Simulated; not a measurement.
Values are calculated unless marked as measured or tabulated.
Species: Tb V. Configuration: [Xe] 4f7 (the NIST ground configuration).

Level of theory: scalar-relativistic Kohn-Sham, SOGGA, spin-polarised, spherical densities, point nucleus; open shells are filled with parallel spins first (spin-orbit coupling, left out, can overturn this in heavy ions) (a radial shooting solver on a logarithmic mesh with Libxc functionals).

Energy parts (eV):
total: -318419.78
kinetic: 342746.24
electron-nucleus: -775161.06
Hartree: 120798.15
exchange-correlation: -6803.12

Orbitals (lengths in bohr, moments of r in powers of bohr; r(90%) holds 90 % of the orbital's charge):
orbital	occ.	eigenvalue (eV)	<r^4>	r(90%)
1s down	1	-51892.58	1.064e-06	0.0389
1s up	1	-51892.58	1.064e-06	0.0389
2s up	1	-8646.789	0.0001683	0.142
2s down	1	-8646.704	0.0001683	0.142
2p up	3	-7689.785	0.0001263	0.132
2p down	3	-7689.724	0.0001262	0.132
3s up	1	-1961.795	0.006487	0.351
3s down	1	-1958.767	0.006461	0.351
3p up	3	-1666.720	0.006814	0.357
3p down	3	-1663.707	0.006781	0.356
3d up	5	-1281.767	0.005419	0.338
3d down	5	-1279.447	0.005380	0.337
4s up	1	-433.9957	0.1574	0.775
4s down	1	-427.3529	0.1577	0.776
4p up	3	-336.5030	0.2056	0.830
4p down	3	-329.9372	0.2065	0.831
4d up	5	-202.6431	0.3164	0.927
4d down	5	-196.1864	0.3215	0.930
5s up	1	-94.3721	4.587	1.80
5s down	1	-91.2419	4.890	1.83
5p up	3	-69.1565	7.960	2.07
5p down	3	-66.8307	8.594	2.11
4f up	7	-56.4816	1.286	1.29
4f down	0	-50.5864	1.586	1.35

The highest occupied level is 4f up at -56.482 eV. The density falls to 0.001 e/bohr^3 at r = 3.06 bohr.

Cost: the run behind this needed 0.26 s of wall time on one thread (processor not recorded).
